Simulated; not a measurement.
Reaction (ligand exchange at a Ge–C bond): `C[CH2][Ge][SH]` + CH₃SH → `C[S][Ge][SH]` + ethane

Isolated molecules relaxed with PBE0-D4/def2-TZVP; ΔE leaves out vibrations. CBS: MP2 limit from def2 TZ/QZ plus the TZ coupled-cluster correction, frozen cores. This one scheme is used for every species. Functionals use def2-TZVPP. For Ge outer-core shells are correlated without core-valence functions, which leaves a few kJ/mol of doubt a bond. Scalar relativity is left out up to krypton. One conformer a species, not always the lowest.

Problem. Is it downhill or uphill in electronic energy at CCSD(T)/CBS, and by how much? (Estimate.)

Solution. The program gave: Downhill: ΔE = -29.2 kcal/mol.

Problem. What do these levels give: PBE-D4, HF/def2-TZVPP, SCS-MP2/def2-TZVPP, CCSD/def2-TZVPP, CCSD(T)/def2-TZVPP, MP2/def2-QZVPP? (Best estimate.)

Solution. Computed: PBE-D4 -31.3, HF/def2-TZVPP -30.1, SCS-MP2/def2-TZVPP -29.3, CCSD/def2-TZVPP -28.0, CCSD(T)/def2-TZVPP -28.5, MP2/def2-QZVPP -30.2 kcal/mol.

Largest T1 diagnostic among the species: 0.014.

Wall-clock times of runs on species here: CCSD(T)/def2-QZVPP single point (3 runs), 14 s to 4.8 min each. They ran on 2 to 4 threads of AMD EPYC 7R13 or Intel Xeon 6975P-C (where recorded), plus one NVIDIA H100 GPU for one of the runs. Some shared hosts and GPUs; development build.
